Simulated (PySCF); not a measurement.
isobutene (C₄H₈), singlet, geometry from GFN2-xTB; PySCF with PBE/def2-SV(P).

A correct input:

Input for PySCF:
```python
from pyscf import gto, scf, dft

mol = gto.Mole()
mol.atom = '''
    C    -0.00358310   -0.00726810    1.44953113
    C    -0.00031404   -0.00063701    0.12704302
    H    -0.00279626    0.90390212    2.02374365
    H    -0.00718605   -0.92415062    2.01456675
    C     0.00471228    1.26727735   -0.67219236
    H     0.00522655    2.14004904   -0.02485143
    H     0.88583506    1.30548006   -1.31233657
    H    -0.87305594    1.30972549   -1.31666310
    C    -0.00135772   -1.26047284   -0.68488177
    H    -0.00505058   -2.13969210   -0.04633590
    H    -0.87930414   -1.29223249   -1.32972503
    H     0.87958687   -1.29647792   -1.32539850
'''
mol.basis = 'def2-sv(p)'
mol.verbose = 4
mol.build()

mf = dft.RKS(mol)
mf.xc = 'pbe'
mf.kernel()
mf.analyze()
```

It converges to -156.85734 Eh.

Edit:
```diff
 mol.basis = 'def2-sv(p)'
+mol.max_memory = 4
 mol.build()
```

Task: Predict the outcome of the edited job.

Result: max_memory was typed in GB, but PySCF reads MB. The program accepts it and gives the same energy as the correct input, -156.85734 Eh, so here the slip does no harm.

Edit:
```diff
 mf.xc = 'pbe'
+mf.grids.level = 0
 mf.kernel()
```

Task: What does the program do after this edit?

Result: grids.level = 0 is too coarse. The run ends without an error, but with the wrong result: -156.82497 Eh against -156.85734 Eh for the correct input (20.31 kcal/mol). Signs: electrons on the grid 31.995 in place of 32.000.

Edit:
```diff
 mol.basis = 'def2-sv(p)'
+mol.charge = 1
 mol.build()
```

Task: What does the program do after this edit?

Result: The charge was typed as 1. The program stops before any SCF cycle: `RuntimeError: Electron number 31 and spin 0 are not consistent`.

Edit:
```diff
 mf.xc = 'pbe'
+mf.disp = 'd3-bj'
 mf.kernel()
```

Task: What happens when this is run?

Result: The dispersion key is misspelt. The program stops before any SCF cycle: `ValueError: Unknown dispersion version d3-bj.`.
